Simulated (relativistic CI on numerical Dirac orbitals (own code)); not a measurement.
**Sensitivity of the levels of Np⁷²⁺ to α**

Computed by Dirac-Coulomb-Breit CI, separate exchange-only KLI orbitals for each configuration, derivatives by finite differences, unscaled Slater integrals, QED left out (own radial code, finite nucleus).

Configurations in the expansion (outside the closed core [Ne]): 3s2.3p6.3d3, 3s2.3p5.3d4, 3s.3p6.3d4, 3p6.3d5, 3s2.3p6.3d2.4s, 3s2.3p6.3d2.4p, 3s2.3p6.3d2.4d, 3s2.3p5.3d3.4s. Levels of other configurations are missing.

With x = (α/α₀)² − 1 an excitation energy changes as ω = ω₀ + qx; K = 2q/ω₀ is the relative enhancement. Terms are leading LS components, so labels can repeat.

Lowest level 3s2.3p6.3d3 2D_3/2.

```tsv
Level	ω₀ (cm⁻¹)	q (cm⁻¹)	K
3s2.3p6.3d3 4F_5/2	1642472	1.798e+06	2.19
3s2.3p6.3d3 4P_3/2	1708773	1.798e+06	2.1
3s2.3p6.3d3 2H_9/2	1735817	1.767e+06	2.04
3s2.3p6.3d3 2G_7/2	1750741	1.784e+06	2.04
3s2.3p6.3d3 4P_1/2	1768920	1.795e+06	2.03
3s2.3p6.3d3 2D_5/2	2047044	1.822e+06	1.78
3s2.3p5.3d4 2P°_3/2	3175343	318600	0.201
3s2.3p6.3d3 4F_7/2	3374988	3.591e+06	2.13
3s2.3p6.3d3 4F_9/2	3424822	3.581e+06	2.09
3s2.3p6.3d3 4P_3/2	3494455	3.608e+06	2.06
3s2.3p6.3d3 2H_11/2	3519038	3.564e+06	2.03
3s2.3p6.3d3 2P_1/2	3526680	3.604e+06	2.04
3s2.3p6.3d3 4P_5/2	3530627	3.595e+06	2.04
```

At this charge energies of transitions that change n are usually good to better than 1 %, and those within a shell (Δn = 0) to a few per cent.
